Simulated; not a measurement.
(MeBe-mu-OMe)2 (C₄H₁₂Be₂O₂). Charge 0, multiplicity 1. Geometry PBE-D4/def2-SVP.

```xyz
20

Be    0.744    0.715   -0.506
Be   -0.759   -0.710    0.497
C     1.886    1.742   -1.238
C    -0.897    1.927    1.397
C    -1.835   -1.761    1.292
C     0.841   -1.907   -1.452
O    -0.397    0.858    0.621
O     0.373   -0.849   -0.641
H     2.926    1.358   -1.131
H     1.719    1.845   -2.335
H     1.890    2.775   -0.826
H    -1.152    1.577    2.418
H    -0.135    2.730    1.477
H    -1.813    2.359    0.937
H    -1.475   -2.021    2.314
H    -1.987   -2.728    0.765
H    -2.846   -1.317    1.436
H     0.205   -2.029   -2.355
H     0.830   -2.862   -0.886
H     1.881   -1.703   -1.782
```

Another isomer (singlet) lies 0.59 eV lower at PBE0-D4/def2-TZVP; other spin states weren't run for this one.

Question: Estimate the orbital energies around the gap (eV) with HF/STO-3G, PBE-D4/def2-SVP, PBE-D4/def2-TZVP, PBE0-D4/def2-SVP, PBE0-D4/def2-TZVP.

Answer: 
| orbital | HF/STO-3G | PBE-D4/def2-SVP | PBE-D4/def2-TZVP | PBE0-D4/def2-SVP | PBE0-D4/def2-TZVP |
| --- | --- | --- | --- | --- | --- |
| HOMO−9 | -12.63 | -8.55 | -8.66 | -10.07 | -10.14 |
| HOMO−8 | -12.56 | -8.54 | -8.65 | -10.05 | -10.11 |
| HOMO−7 | -12.46 | -8.49 | -8.61 | -9.99 | -10.08 |
| HOMO−6 | -12.44 | -8.48 | -8.60 | -9.98 | -10.06 |
| HOMO−5 | -12.38 | -8.33 | -8.39 | -9.94 | -9.98 |
| HOMO−4 | -11.45 | -7.86 | -7.94 | -9.42 | -9.48 |
| HOMO−3 | -11.41 | -7.66 | -7.75 | -9.25 | -9.31 |
| HOMO−2 | -10.06 | -6.62 | -6.74 | -8.24 | -8.31 |
| HOMO−1 | -9.72 | -6.44 | -6.54 | -7.86 | -7.91 |
| HOMO | -9.07 | -6.06 | -6.15 | -7.47 | -7.51 |
| LUMO | 8.66 | -0.09 | -0.59 | 0.65 | 0.04 |
| LUMO+1 | 8.79 | 0.45 | 0.16 | 1.27 | 0.72 |
| LUMO+2 | 11.40 | 0.67 | 0.33 | 1.54 | 1.15 |
| LUMO+3 | 11.77 | 0.87 | 0.48 | 1.71 | 1.26 |
| LUMO+4 | 14.98 | 0.99 | 0.61 | 1.73 | 1.49 |
| LUMO+5 | 15.11 | 1.72 | 1.02 | 2.70 | 1.95 |

Time and hardware: 5 timed runs behind this (inputs of 20 atoms) took 0.25 to 6.5 s of wall time each (median 2.7 s), on 4 threads of Arm Neoverse V1. For example: PBE-D4/def2-SVP single point, 2 s; PBE0-D4/def2-SVP single point, 2.7 s; PBE-D4/def2-TZVP single point, 4.8 s; PBE0-D4/def2-TZVP single point, 6.5 s. Launch command: `dft run in.yaml --threads 4 --pin off --events-out ev --progress --plain --max-ram 4787MiB`. Each time covers all that its run computed. The hosts were shared, and the program was a development build.
